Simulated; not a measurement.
Calculated with an electronic-structure code (gas phase, PBE0-D4/def2-TZVP geometries, no zero-point term in ΔE). CCSD(T)/CBS is the MP2 limit (def2-TZVPP, def2-QZVPP) plus CCSD(T) − MP2 in def2-TZVPP, frozen cores. Functionals use def2-TZVPP. B3LYP here is the variant with VWN-RPA as its local correlation; programs differ in this. One conformer a species, not always the lowest.

Reaction (formal exchange of groups at a B–C bond): `CCBO[SiH3]` + `NCO[SiH3]` → `[SiH3]BO[SiH3]` + `CCOCN`

```
             level  ΔE (kJ/mol)  difference from CCSD(T)/CBS
            PBE-D4        160.3                        -20.0
         r2SCAN-D4        176.5                         -3.8
           PBE0-D4        168.2                        -12.1
          B3LYP-D4        176.5                         -3.8
           ωB97X-V        173.5                         -6.8
           ωB97M-V        181.6                          1.3
            B2PLYP        181.2                          0.9
               PBE        159.7                        -20.6
            r2SCAN        176.4                         -3.9
              PBE0        167.7                        -12.6
             B3LYP        175.5                         -4.8
     HF/def2-TZVPP        189.3                          9.0
    MP2/def2-TZVPP        189.7                          9.4
SCS-MP2/def2-TZVPP        186.4                          6.1
   CCSD/def2-TZVPP        179.3                         -1.0
CCSD(T)/def2-TZVPP        176.8                         -3.5
     HF/def2-QZVPP        190.9                         10.6
    MP2/def2-QZVPP        192.2                         11.9
SCS-MP2/def2-QZVPP        189.0                          8.7
      HF/CBS(def2)        191.1                         10.8
     MP2/CBS(def2)        193.2                         12.9
    CCSD/CBS(def2)        182.7                          2.4
       CCSD(T)/CBS        180.3                            0
```

Largest T1 diagnostic among the species: 0.014.

From PBE to PBE0 (25 % exact exchange), in def2-TZVPP and without D4, ΔE moves by +8.1 kJ/mol.

CCSD(T)/CBS has its own doubt, a few kJ/mol and more with outer-core shells, so smaller differences from it don't rank the levels.

Wall-clock times of runs on species here (11 to 14 atoms): PBE-D4/def2-TZVPP single point (4 runs), 3 to 3.6 s each; B3LYP-D4/def2-TZVPP single point (4 runs), 5.5 to 7 s each; wB97X-V/def2-TZVPP single point (4 runs), 8.5 to 13 s each; wB97M-V/def2-TZVPP single point (4 runs), 12 to 18 s each; PBE0-D4/def2-TZVP relaxation (4 runs), 19 s to 2 min each; CCSD(T)/def2-TZVPP single point (4 runs), 5 to 9.7 min each. They ran on 2 to 4 threads of Arm Neoverse V1 or Arm Neoverse V2 (where recorded). Some hosts were shared, so the times are rough. The program was a development build.
